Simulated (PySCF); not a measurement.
Isomers of C7H13P.

All values: PBE0/pcSseg-1 (PySCF) at PBE0-D3(BJ)/def2-SVP geometries, gas phase, one conformer each.

**Question.** Rank by the lowest IAO charge on any atom, highest value first.
A. `[CH2:1]=[P@@:2]1([CH2:3][CH2:4][CH3:5])[CH:6]=[C:7]1[CH3:8]` with C1–P2–C3–C4 115°, P2–C3–C4–C5 -64°
B. `C1CP2CCC1CC2`
C. `[CH2:1]=[CH:2][PH:3][CH:4]1[CH2:5][CH2:6][CH2:7][CH2:8]1` with C1–C2–P3–C4 113°, C2–P3–C4–C5 -172°, P3–C4–C5–C6 -164°, C4–C5–C6–C7 32°, C5–C6–C7–C8 -9°, C6–C7–C8–C4 -17°
D. `CC#CPC(C)(C)C`
E. `[CH3:1][C:2]#[C:3][P:4]([CH3:5])[CH:6]([CH3:7])[CH3:8]` with C3–P4–C6–C7 171°

**Answer.** C (-0.334 e), D (-0.429 e), B (-0.447 e), E (-0.599 e), A (-0.929 e).

**Question.** Rank by the lowest Hirshfeld charge on any atom, highest value first.
A. `C1CP2CCC1CC2`
B. `[CH2:1]=[P@@:2]1([CH2:3][CH2:4][CH3:5])[CH:6]=[C:7]1[CH3:8]` with C1–P2–C3–C4 115°, P2–C3–C4–C5 -64°
C. `[CH2:1]=[CH:2][PH:3][CH:4]1[CH2:5][CH2:6][CH2:7][CH2:8]1` with C1–C2–P3–C4 113°, C2–P3–C4–C5 -172°, P3–C4–C5–C6 -164°, C4–C5–C6–C7 32°, C5–C6–C7–C8 -9°, C6–C7–C8–C4 -17°
D. `[CH2:1]=[C:2]([CH3:3])[P:4]([CH3:5])[CH:6]1[CH2:7][CH2:8]1` with C1–C2–P4–C5 -19°, C2–P4–C6–C7 -96°
E. `CC#CPC(C)(C)C`

**Answer.** C (-0.100 e), A (-0.117 e), E (-0.136 e), D (-0.164 e), B (-0.314 e).

**Question.** Rank by LUMO energy, lowest first.
A. `[CH2:1]=[C:2]([CH3:3])[P:4]([CH3:5])[CH:6]1[CH2:7][CH2:8]1` with C1–C2–P4–C5 -19°, C2–P4–C6–C7 -96°
B. `[CH3:1][C:2]#[C:3][P:4]([CH3:5])[CH:6]([CH3:7])[CH3:8]` with C3–P4–C6–C7 171°
C. `[CH2:1]=[CH:2][PH:3][CH:4]1[CH2:5][CH2:6][CH2:7][CH2:8]1` with C1–C2–P3–C4 113°, C2–P3–C4–C5 -172°, P3–C4–C5–C6 -164°, C4–C5–C6–C7 32°, C5–C6–C7–C8 -9°, C6–C7–C8–C4 -17°
D. `C1CP2CCC1CC2`

**Answer.** C (-0.20 eV), A (0.12 eV), B (0.39 eV), D (1.00 eV).

All values together:

```tsv
SMILES	μ (D)	HOMO (eV)	LUMO (eV)	lowest IAO charge (e)	highest IAO charge (e)	lowest Hirshfeld charge (e)	highest Hirshfeld charge (e)
CC(C)P1CC=CC1	1.25	-6.50	0.39	-0.440 (C)	+0.445 (P)	-0.119 (C)	+0.142 (P)
C1CP2CCC1CC2	1.51	-6.34	1.00	-0.447 (C)	+0.466 (P)	-0.117 (C)	+0.129 (P)
C=[P@@]1(CCC)C=C1C	2.58	-4.89	-0.15	-0.929 (C)	+1.214 (P)	-0.314 (C)	+0.315 (P)
C=CPC1CCCC1	1.37	-6.55	-0.20	-0.334 (C)	+0.354 (P)	-0.100 (C)	+0.112 (P)
CC#CP(C)C(C)C	1.62	-6.22	0.39	-0.599 (C)	+0.540 (P)	-0.162 (C)	+0.169 (P)
CC#CPC(C)(C)C	1.65	-6.45	0.12	-0.429 (C)	+0.385 (P)	-0.136 (C)	+0.135 (P)
C=C(C)P(C)C1CC1	1.19	-6.30	0.12	-0.606 (C)	+0.513 (P)	-0.164 (C)	+0.154 (P)
```

Conformers: `[CH3:1][CH:2]([CH3:3])[P:4]1[CH2:5][CH:6]=[CH:7][CH2:8]1` with C1–C2–P4–C5 -73°, C2–P4–C5–C6 -86°, P4–C5–C6–C7 -11°, C6–C7–C8–P4 11°, C2–P4–C8–C7 86°; `[CH2:1]=[P@@:2]1([CH2:3][CH2:4][CH3:5])[CH:6]=[C:7]1[CH3:8]` with C1–P2–C3–C4 115°, P2–C3–C4–C5 -64°; `[CH2:1]=[CH:2][PH:3][CH:4]1[CH2:5][CH2:6][CH2:7][CH2:8]1` with C1–C2–P3–C4 113°, C2–P3–C4–C5 -172°, P3–C4–C5–C6 -164°, C4–C5–C6–C7 32°, C5–C6–C7–C8 -9°, C6–C7–C8–C4 -17°; `[CH3:1][C:2]#[C:3][P:4]([CH3:5])[CH:6]([CH3:7])[CH3:8]` with C3–P4–C6–C7 171°; `[CH2:1]=[C:2]([CH3:3])[P:4]([CH3:5])[CH:6]1[CH2:7][CH2:8]1` with C1–C2–P4–C5 -19°, C2–P4–C6–C7 -96°.

Cost: 7 timed runs behind this (PBE0/pcSseg-1 NMR shielding; inputs of 21 atoms) needed 26 to 71 s of wall time each (median 36 s), on one thread of various AMD EPYC, Arm Neoverse and Intel Xeon processors. The hosts were shared with other jobs.
